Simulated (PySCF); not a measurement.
C2H3Cl2F (SMILES CC(F)(Cl)Cl), singlet, at a GFN2-xTB geometry.

The PySCF input:
```python
from pyscf import gto, scf, dft

mol = gto.M(
    atom='''
C    -1.66991976   -0.45344009    0.10958763
C    -0.19263087   -0.17234528    0.22840979
F     0.30323893   -0.69291341    1.37360198
Cl    0.13502435    1.58251993    0.26043246
Cl    0.71905367   -0.90244794   -1.12204078
H    -1.83096200   -1.52963970    0.11249642
H    -2.05417419   -0.03031755   -0.81329588
H    -2.18803673   -0.01033371    0.95773868
''',
    basis='pcseg-0',
    verbose=4,
    max_memory=1800,
)

mf = dft.RKS(mol)
mf.xc = 'b3lyp'
mf = mf.density_fit(auxbasis='def2-universal-jkfit')
mf.kernel()
```

Problem. What does this run give for the dipole moment, HOMO energy, number of basis functions, total energy, Mulliken (on the basis functions themselves) charges in atom order?

Solution. 
```yaml
dipole_moment: 2.40 D
HOMO energy: -8.63 eV
number_of_basis_functions: 59
total_energy: -1096.6868 Eh
Mulliken (on the basis functions themselves) charges in atom order: C1 -0.45, C2 -0.13, F3 -0.29, Cl4 0.08, Cl5 0.08, H6 0.24, H7 0.23, H8 0.24
```
